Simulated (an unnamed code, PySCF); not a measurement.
Complex: HF (SMILES F) (first 2 atoms) with C3H6O (SMILES CC(C)=O); geometry from B3LYP-D3(BJ)/def2-TZVP.
(charge 0, multiplicity 1):
```xyz
12

F      0.548    -0.266     0.370
H     -0.028    -0.299     1.130
C      1.322     0.035     3.554
C     -0.162    -0.208     3.581
C     -0.826    -0.279     4.929
O     -0.816    -0.340     2.562
H      1.513     1.065     3.870
H      1.829    -0.614     4.271
H      1.724    -0.111     2.555
H     -1.908    -0.296     4.819
H     -0.499    -1.189     5.440
H     -0.520     0.562     5.554
```

Monomers are frozen at their geometry in the pair; levels with a basis set take the counterpoise correction.

Correlated levels freeze the cores. CBS: X⁻³ extrapolation of the correlation energy, Hartree–Fock from the larger set.

The values were computed with the unnamed code with Gaussian orbitals; PySCF for the dispersion terms.

The comparison value is -46.4 kJ/mol (MP2/CBS(aug-cc-pVDZ, aug-cc-pVTZ) + ΔCCSD(T)/aug-cc-pVDZ). It is a level with limits of its own, not the exact answer.

Q: Order these levels by how close they come to the comparison value for the interaction energy, closest first: SVWN5/def2-TZVPPD, B3LYP/def2-TZVPPD, CAM-B3LYP-D3(BJ)/def2-TZVPPD, r2SCAN-D4/def2-TZVPPD. Give each level's value less the comparison value.

A: B3LYP/def2-TZVPPD (-0.3 kJ/mol), r2SCAN-D4/def2-TZVPPD (-7.1 kJ/mol), CAM-B3LYP-D3(BJ)/def2-TZVPPD (-8.6 kJ/mol), SVWN5/def2-TZVPPD (-25.9 kJ/mol)
